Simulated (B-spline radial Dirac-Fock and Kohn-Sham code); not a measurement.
# The Te-like isoelectronic sequence (52 electrons), Z = 89 to 103

Level of theory: Dirac-Fock energy differences between relaxed states, corrected for Breit and QED terms; a radial atomic solver. Binding energies in eV, tabulated ground configurations ([Kr] 4d10 4f6 throughout). Correlation and solid-state effects are left out.

```tsv
ion	1s	3p3/2	4p1/2	4p3/2	outermost level	NIST ionisation energy
Ac³⁷⁺	108188.9	5321.3	2407.1	2192.8	1595.7 (4f)	1610 ± 80
Th³⁸⁺	111137.6	5506.7	2513.2	2284.8	1673.6 (4f)	1680 ± 80
Pa³⁹⁺	114152.7	5695.3	2621.9	2378.6	1753.2 (4f)	1760 ± 90
U⁴⁰⁺	117216.9	5887.4	2733.4	2474.3	1834.6 (4f)	1830 ± 90
Np⁴¹⁺	?	?	?	?	?	?
Pu⁴²⁺	123542.5	6281.9	2964.5	2671.4	2002.4 (4f)	1990 ± 100
Am⁴³⁺	126801.2	6484.2	3084.4	2772.8	2088.9 (4f)	2070 ± 100
Cm⁴⁴⁺	130132.7	6690.0	3207.1	2876.1	2177.1 (4f)	2160 ± 110
Bk⁴⁵⁺	133526.3	6899.2	3332.8	2981.3	2267.0 (4f)	2240 ± 110
Cf⁴⁶⁺	136987.0	7111.8	3461.5	3088.4	2358.6 (4f)	2320 ± 120
Es⁴⁷⁺	140520.6	7327.9	3593.3	3197.5	2452.0 (4f)	2410 ± 120
Fm⁴⁸⁺	144124.6	7547.5	3728.2	3308.4	2547.0 (4f)	2490 ± 120
Md⁴⁹⁺	147806.4	7770.6	3866.4	3421.3	2643.8 (4f)	2580 ± 120
No⁵⁰⁺	151565.4	7997.1	4007.8	3536.1	2742.2 (4f)	2680 ± 140
Lr⁵¹⁺	155398.7	8227.2	4152.6	3652.9	2842.4 (4f)	2780 ± 140
```

Task: Fill in the row of Np⁴¹⁺.

Result: 1s 120355.3, 3p3/2 6082.9, 4p1/2 2847.6, 4p3/2 2571.9, outermost 1917.7 (4f), NIST 1910 ± 100 eV.

NIST's values are for the lowest levels; a dash marks a value that is missing or belongs to another shell. Their kind here: theoretical. Where a p, d or f shell is open in either ion the computed value averages over both j values and all terms, while the table refers to the lowest levels; that difference holds spin-orbit splitting (largest in heavy or highly charged ions), term energies where several electrons share open shells, and correlation, and it can reach 10 % or more.
